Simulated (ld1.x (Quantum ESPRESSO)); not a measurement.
How hard is this magnesium TM potential?

- Element: magnesium (Mg)
- Generator: ld1.x (Quantum ESPRESSO) 7.5
- Type: norm-conserving Troullier–Martins (Kleinman–Bylander form)
- Functional: PBE
- Relativity: scalar-relativistic
- Frozen core: [He]
- Valence charge: 10
- Reference configuration: 2s2 2p6 3s1.5 3p0 (charge +0.5)
- Partial waves: 2s (bound): rc 0.80 bohr; 3d channel at 0.25 Ry: rc 0.75 bohr; 2p (bound): rc 0.90 bohr
- Local potential: the p channel
- Core correction: none

Occupied shells without a wave of their own: 3s. They enter only through the test configuration that unscreens the potential.

The pseudo-atom Hamiltonian at the reference potential is diagonalised in spherical Bessel functions j_l(qr) that vanish at 20 bohr, with q² up to the cutoff. All-electron valence levels (Ry): 2s -6.1817, 3s -0.5821, 2p -3.7391, 3p -0.2970.

Question: How do the lowest levels (Ry) of each channel move with the cutoff, and are there ghosts?

Answer:

```json
{"cutoff (Ry)": "8", "s #1": "-4.7927", "s #2": "-0.4726", "d #1": "-0.0570", "p #1": "-0.7259", "p #2": "-0.1173", "p #3": "0.0031", "f #1": "0.0310", "Σ f·Δε (mRy)": "21017.8"}
{"cutoff (Ry)": "15", "s #1": "-5.7171", "s #2": "-0.5427", "d #1": "-0.0573", "p #1": "-1.0621", "p #2": "-0.1545", "p #3": "-0.0129", "f #1": "0.0310", "Σ f·Δε (mRy)": "17046.5"}
{"cutoff (Ry)": "25", "s #1": "-6.0680", "s #2": "-0.5730", "d #1": "-0.0575", "p #1": "-1.4677", "p #2": "-0.1890", "p #3": "-0.0240", "f #1": "0.0310", "Σ f·Δε (mRy)": "13865.9"}
{"cutoff (Ry)": "35", "s #1": "-6.1032", "s #2": "-0.5764", "d #1": "-0.0575", "p #1": "-1.8863", "p #2": "-0.2166", "p #3": "-0.0315", "f #1": "0.0310", "Σ f·Δε (mRy)": "11278.4"}
{"cutoff (Ry)": "50", "s #1": "-6.1106", "s #2": "-0.5767", "d #1": "-0.0575", "p #1": "-2.4390", "p #2": "-0.2453", "p #3": "-0.0385", "f #1": "0.0310", "Σ f·Δε (mRy)": "7947.1"}
{"cutoff (Ry)": "70", "s #1": "-6.1407", "s #2": "-0.5780", "d #1": "-0.0575", "p #1": "-3.0339", "p #2": "-0.2702", "p #3": "-0.0441", "f #1": "0.0310", "Σ f·Δε (mRy)": "4315.8"}
{"cutoff (Ry)": "100", "s #1": "-6.1713", "s #2": "-0.5791", "d #1": "-0.0575", "p #1": "-3.5469", "p #2": "-0.2883", "p #3": "-0.0479", "f #1": "0.0310", "Σ f·Δε (mRy)": "1174.5"}
{"cutoff (Ry)": "140", "s #1": "-6.1790", "s #2": "-0.5792", "d #1": "-0.0575", "p #1": "-3.7141", "p #2": "-0.2940", "p #3": "-0.0491", "f #1": "0.0310", "Σ f·Δε (mRy)": "155.7"}
{"cutoff (Ry)": "180", "s #1": "-6.1794", "s #2": "-0.5793", "d #1": "-0.0575", "p #1": "-3.7373", "p #2": "-0.2949", "p #3": "-0.0493", "f #1": "0.0310", "Σ f·Δε (mRy)": "15.8"}
{"cutoff (Ry)": "260", "s #1": "-6.1816", "s #2": "-0.5795", "d #1": "-0.0575", "p #1": "-3.7385", "p #2": "-0.2949", "p #3": "-0.0493", "f #1": "0.0310", "Σ f·Δε (mRy)": "4.1"}
{"cutoff (Ry)": "400", "s #1": "-6.1818", "s #2": "-0.5795", "d #1": "-0.0575", "p #1": "-3.7391", "p #2": "-0.2950", "p #3": "-0.0493", "f #1": "0.0310", "Σ f·Δε (mRy)": "0.0"}
```

Result: no extra level below or beside the all-electron valence levels (s, d, p, f tested); 10 mRy is reached at 200 Ry and 1 mRy at over 300 Ry.

Cost: the run behind this needed 2.3 s of wall time on one thread (processor not recorded).
